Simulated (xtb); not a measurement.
xtb input (GFN2-xTB):

```bash
xtb mol.xyz --gfn 2 --sp --chrg 0 --uhf 2
```
mol.xyz:
```
3

Be     0.80158953     0.46523350     0.95117903
Cl     0.85700303     0.15872987    -1.01800888
Cl    -1.04561233    -0.26819657     0.79420205
```

Output:

```
-----------------------------------------------------------
     |                   =====================                   |
     |                           x T B                           |
     |                   =====================                   |
     |                         S. Grimme                         |
     |          Mulliken Center for Theoretical Chemistry        |
     |                    University of Bonn                     |
      -----------------------------------------------------------

   xtb is free software: you can redistribute it and/or modify it under
   the terms of the GNU Lesser General Public License as published by
   the Free Software Foundation, either version 3 of the License, or
   (at your option) any later version.

   xtb is distributed in the hope that it will be useful,
   but WITHOUT ANY WARRANTY; without even the implied warranty of
   MERCHANTABILITY or FITNESS FOR A PARTICULAR PURPOSE.  See the
   GNU Lesser General Public License for more details.

   Cite this work as:
   * C. Bannwarth, E. Caldeweyher, S. Ehlert, A. Hansen, P. Pracht,
     J. Seibert, S. Spicher, S. Grimme, WIREs Comput. Mol. Sci., 2020, 11,
     e01493. DOI: 10.1002/wcms.1493

   for GFN2-xTB:
   * C. Bannwarth, S. Ehlert and S. Grimme., J. Chem. Theory Comput., 2019,
     15, 1652-1671. DOI: 10.1021/acs.jctc.8b01176
   for GFN1-xTB:
   * S. Grimme, C. Bannwarth, P. Shushkov, J. Chem. Theory Comput., 2017,
     13, 1989-2009. DOI: 10.1021/acs.jctc.7b00118
   for GFN0-xTB:
   * P. Pracht, E. Caldeweyher, S. Ehlert, S. Grimme, ChemRxiv, 2019, preprint.
     DOI: 10.26434/chemrxiv.8326202.v1
   for GFN-FF:
   * S. Spicher and S. Grimme, Angew. Chem. Int. Ed., 2020, 59, 15665-15673.
     DOI: 10.1002/anie.202004239

   for ALPB and GBSA implicit solvation:
   * S. Ehlert, M. Stahn, S. Spicher, S. Grimme, J. Chem. Theory Comput.,
     2021, 17, 4250-4261. DOI: 10.1021/acs.jctc.1c00471

   for ddCOSMO and CPCM-X implicit solvation:
   * M. Stahn, S. Ehlert, S. Grimme, J. Phys. Chem. A,
     2023, XX, XXXX-XXXX. DOI: 10.1021/acs.jpca.3c04382

   for DFT-D4:
   * E. Caldeweyher, C. Bannwarth and S. Grimme, J. Chem. Phys., 2017,
     147, 034112. DOI: 10.1063/1.4993215
   * E. Caldeweyher, S. Ehlert, A. Hansen, H. Neugebauer, S. Spicher,
     C. Bannwarth and S. Grimme, J. Chem. Phys., 2019, 150, 154122.
     DOI: 10.1063/1.5090222
   * E. Caldeweyher, J.-M. Mewes, S. Ehlert and S. Grimme, Phys. Chem. Chem. Phys.
     2020, 22, 8499-8512. DOI: 10.1039/D0CP00502A

   for sTDA-xTB:
   * S. Grimme and C. Bannwarth, J. Chem. Phys., 2016, 145, 054103.
     DOI: 10.1063/1.4959605

   in the mass-spec context:
   * V. Asgeirsson, C. Bauer and S. Grimme, Chem. Sci., 2017, 8, 4879.
[...]
             Fermi-level           -0.3452658 Eh           -9.3952 eV

 transition dipole moment (au) for excitation:           8           9
     X       Y       Z
  -0.0254  -0.0057   0.0242  total (au/Debye):    0.035   0.090
 dE (eV)             :    2.521
 oscillator strength :  0.11005E-03

 SCC (total)                   0 d,  0 h,  0 min,  0.005 sec
 SCC setup                      ...        0 min,  0.000 sec (  2.294%)
 Dispersion                     ...        0 min,  0.000 sec (  0.424%)
 classical contributions        ...        0 min,  0.000 sec (  0.290%)
 integral evaluation            ...        0 min,  0.001 sec ( 12.452%)
 iterations                     ...        0 min,  0.002 sec ( 51.061%)
 molecular gradient             ...        0 min,  0.001 sec ( 15.174%)
 printout                       ...        0 min,  0.001 sec ( 17.894%)

         :::::::::::::::::::::::::::::::::::::::::::::::::::::
         ::                     SUMMARY                     ::
         :::::::::::::::::::::::::::::::::::::::::::::::::::::
         :: total energy              -9.729708068205 Eh    ::
         :: gradient norm              0.007693343881 Eh/a0 ::
         :: HOMO-LUMO gap              3.013857113244 eV    ::
         ::.................................................::
         :: SCC energy                -9.735000081622 Eh    ::
         :: -> isotropic ES           -0.025521502091 Eh    ::
         :: -> anisotropic ES         -0.006807625937 Eh    ::
         :: -> anisotropic XC         -0.009285681095 Eh    ::
         :: -> dispersion             -0.001339949881 Eh    ::
         :: repulsion energy           0.005292013417 Eh    ::
         :: add. restraining           0.000000000000 Eh    ::
         :: total charge               0.000000000000 e     ::
         :::::::::::::::::::::::::::::::::::::::::::::::::::::

           -------------------------------------------------
          |                Property Printout                |
           -------------------------------------------------

    * Orbital Energies and Occupations

         #    Occupation            Energy/Eh            Energy/eV
      -------------------------------------------------------------
         1        2.0000           -1.0766312             -29.2966
         2        2.0000           -1.0658245             -29.0026
         3        2.0000           -0.4883820             -13.2896
         4        2.0000           -0.4659417             -12.6789
Note: The following floating-point exceptions are signalling: IEEE_UNDERFLOW_FLAG IEEE_DENORMAL
normal termination of xtb
         5        2.0000           -0.4619396             -12.5700
         6        2.0000           -0.4567246             -12.4281
         7        2.0000           -0.4420946             -12.0300
         8        1.0000           -0.4116815             -11.2024
         9        1.0000           -0.3190221              -8.6810 (HOMO)
        10                         -0.2082649              -5.6672 (LUMO)
        11                         -0.0288029              -0.7838
        12                         -0.0064976              -0.1768
        13                          0.0016248               0.0442
        14                          0.0017590               0.0479
        15                          0.0022717               0.0618
        16                          0.0026223               0.0714
        17                          0.0028508               0.0776
        18                          0.0033008               0.0898
        19                          0.0066349               0.1805
        20                          0.0076777               0.2089
       ...                                ...                  ...
        22                          0.3479680               9.4687
      -------------------------------------------------------------
                  HL-Gap            0.1107572 Eh            3.0139 eV
             Fermi-level           -0.3452658 Eh           -9.3952 eV

     #   Z          covCN         q      C6AA      α(0)
     1   4 Be       1.517     0.470    17.340    10.237
     2  17 Cl       1.215    -0.235   106.632    15.798
     3  17 Cl       1.215    -0.235   106.632    15.798

 Mol. C6AA /au·bohr⁶  :        591.056179
 Mol. C8AA /au·bohr⁸  :      24915.029003
 Mol. α(0) /au        :         41.833439

Wiberg/Mayer (AO) data.
largest (>0.10) Wiberg bond orders for each atom

 ---------------------------------------------------------------------------
     #   Z sym  total        # sym  WBO       # sym  WBO       # sym  WBO
 ---------------------------------------------------------------------------
     1   4 Be   0.972 --     3 Cl   0.486     2 Cl   0.486
     2  17 Cl   0.966 --     1 Be   0.486     3 Cl   0.480
     3  17 Cl   0.966 --     1 Be   0.486     2 Cl   0.480
 ---------------------------------------------------------------------------

Topologies differ in total number of bonds
Writing topology from bond orders to xtbtopo.mol

molecular dipole:
                 x           y           z       tot (Debye)
 q only:        0.797       0.462       0.945
   full:       -0.075      -0.044      -0.089       0.317
molecular quadrupole (traceless):
                xx          xy          yy          xz          yz          zz
 q only:       -0.657       0.415       0.450       4.067       1.587       0.207
  q+dip:       -0.610      -1.154       1.680      -0.380      -0.696      -1.070
   full:       -0.454      -1.202       1.531      -1.212      -1.002      -1.077

           -------------------------------------------------
          | TOTAL ENERGY               -9.729708068205 Eh   |
          | GRADIENT NORM               0.007693343881 Eh/α |
          | HOMO-LUMO GAP               3.013857113244 eV   |
           -------------------------------------------------

------------------------------------------------------------------------
------------------------------------------------------------------------
 total:
 SCF:
```
